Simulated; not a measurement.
Reactions of `[CH3][W](=[O])(=[O])[Cl]`.

Calculated with an electronic-structure code (gas phase, PBE0-D4/def2-TZVP geometries, no zero-point term in ΔE). CCSD(T)/CBS is the MP2 limit (def2-TZVPP, def2-QZVPP) plus CCSD(T) − MP2 in def2-TZVPP, frozen cores. This one scheme is used for every species. DFT in def2-TZVPP. B3LYP here is the variant with VWN-RPA as its local correlation; programs differ in this. def2 core potentials past Kr. For W outer-core shells are correlated without core-valence functions, which leaves a few kJ/mol of doubt a bond. Each species was taken in one conformer, which may not be the lowest.

```csv
reaction,B3LYP-D4 (eV),B2PLYP (eV)
`[CH3][W](=[O])(=[O])[Cl]` + NH₃ → `[CH3][W]([NH2])(=[O])=[O]` + HCl,0.48,0.54
`[CH3][W](=[O])(=[O])[Cl]` + `NB(N)CO` → `[CH3][W]([NH2])(=[O])=[O]` + `NB(Cl)CO`,0.42,0.46
`[CH3][W](=[O])(=[O])[Cl]` + H₂O → `[CH3][W](=[O])(=[O])[OH]` + HCl,0.21,0.26
`[CH3][W](=[O])(=[O])[Cl]` + H₂O → `[O]=[W](=[O])([OH])[Cl]` + CH₄,-1.21,-1.22
`[CH3][W](=[O])(=[O])[Cl]` + NH₃ → `[NH2][W](=[O])(=[O])[Cl]` + CH₄,-1.00,-0.99
`[CH3][W](=[O])(=[O])[Cl]` + CH₄ → `[CH3][W]([CH3])(=[O])=[O]` + HCl,1.62,1.67
`[CH3][W](=[O])(=[O])[Cl]` + `C=CC(F)Cl` → `[O]=[W](=[O])([F])[Cl]` + `C=CC(C)Cl`,-1.69,-1.72
`[CH3][W](=[O])(=[O])[Cl]` + HCl → `[O]=[W](=[O])([Cl])[Cl]` + CH₄,-1.40,-1.44
`[CH3][W](=[O])(=[O])[Cl]` + `OBCl` → `[CH3][W](=[O])(=[O])[OH]` + `ClBCl`,0.82,0.86
`[CH3][W](=[O])(=[O])[Cl]` + H–F → `[O]=[W](=[O])([F])[Cl]` + CH₄,-1.41,-1.42
```

Give the CCSD(T)/CBS values in the same order. (Estimate.)

The calculation gave: 0.50, 0.41, 0.29, -1.07, -0.91, 1.58, -1.68, -1.33, 0.84, -1.22 eV.

Largest T1 diagnostic: 0.023, for `[CH3][W]([CH3])(=[O])=[O]`.

Wall-clock times of runs on species here (2 to 12 atoms): PBE0-D4/def2-TZVPP single point (19 runs), 0.15 to 5.5 s each; PBE0-D4/def2-TZVP vibrational analysis (18 runs), 0.8 s to 3.2 min each. They ran on 2 to 4 threads of various AMD EPYC, Arm Neoverse and Intel Xeon processors (where recorded). Some hosts were shared, and the program was a development build.
